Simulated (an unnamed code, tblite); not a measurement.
Cost and result up the ladder for InMe2Br (C2H6BrIn) (10 atoms). Charge 0, multiplicity 1. Geometry: r2SCAN-D4/def2-SVP.

```csv
atom,x (Å),y (Å),z (Å)
In1,0.290,-0.342,0.080
C2,-1.630,-0.712,0.988
H3,-2.400,-0.797,0.207
H4,-1.899,0.119,1.657
H5,-1.583,-1.648,1.560
C6,1.211,1.206,-1.103
H7,2.223,0.888,-1.387
H8,1.270,2.136,-0.517
H9,0.615,1.399,-2.007
Br10,1.902,-2.247,0.523
```

The unnamed code on 4 threads of Arm Neoverse V2 on a shared host; xTB runs through tblite. Times are rough, summed over both states, and most runs start from the orbitals of an earlier one. PBE0-D4/def2-TZVP serves as the yardstick here, not as an exact answer. The other state is a doublet.

In the def2 sets In takes a core potential; there is no spin–orbit coupling. The xTB rows come from tblite.

Raw xTB energies of ions are shifted by several eV.

```
              level  functions  wall time  vertical IE (eV)  difference from PBE0-D4/def2-TZVP (eV)
           GFN2-xTB         32          -             13.51                                    4.26
           GFN1-xTB         38          -             13.36                                    4.12
   PBE-D4/def2-TZVP        196      5.6 s              8.92                                   -0.32
  PBE0-D4/def2-TZVP        196       13 s              9.24                                    0.00
r2SCAN-D4/def2-TZVP        196       15 s              9.06                                   -0.18
```
